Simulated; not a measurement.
Reactions of C$_{2}$H$_{7}$FSSi (`FC[SiH2]CS`).

Program: an electronic-structure code. Geometries: PBE0-D4/def2-TZVP. ΔE: electronic, gas phase. CCSD(T)/CBS adds triple-zeta CCSD(T) − MP2 to the extrapolated MP2 energy (def2 sets, frozen cores). This one scheme is used for every species. DFT in def2-TZVPP. B3LYP here is the variant with VWN-RPA as its local correlation; programs differ in this. Triplets are unrestricted, without spin–orbit coupling. For Se outer-core shells are correlated without core-valence functions, which leaves a few kJ/mol of doubt a bond. Scalar relativity is left out up to krypton. Each species was taken in one conformer, which may not be the lowest.

```tsv
reaction	B3LYP-D4 (kcal/mol)
`FC[SiH2]CS` + `SS` → `SC[SiH2]SS` + `CF`	-17.2
`FC[SiH2]CS` → `[CH2]` (triplet) + `F[SiH2]CS`	54.9
`FC[SiH2]CS` + H₂Se → `SC[SiH2][SeH]` + `CF`	-18.0
`FC[SiH2]CS` + H₂S → `FC[SiH2]S` + CH₃SH	-14.3
`FC[SiH2]CS` + `CC(F)(F)CF` → `[SiH3]CS` + `FCCC(F)(F)CF`	5.7
`FC[SiH2]CS` → `FCSC[SiH3]`	3.5
`FC[SiH2]CS` → `CC(F)S[SiH3]`	-14.2
`FC[SiH2]CS` + `FCO[SiH3]` → `FC[SiH2]CF` + `[SiH3]OCS`	12.8
`FC[SiH2]CS` + H₂S → `SC[SiH2]S` + `CF`	-18.8
`FC[SiH2]CS` → `CSC(F)[SiH3]`	5.8
```

**Question.** Give the CCSD(T)/CBS values in the same order. (An estimate is asked.)

**Answer.** The calculation gave: -18.1, 54.1, -19.3, -14.1, 4.8, 3.5, -14.6, 14.0, -19.5, 6.2 kcal/mol.

Largest T1 diagnostic: 0.012, for `CSC(F)[SiH3]`.

Wall times of runs on species here: PBE0-D4/def2-TZVP vibrational analysis (15 runs), 1.9 s to 4 min each. They ran on 2 to 4 threads of various AMD EPYC, Arm Neoverse and Intel Xeon processors (where recorded), plus one NVIDIA H100 GPU for one of the runs. Some shared hosts and GPUs; development build.
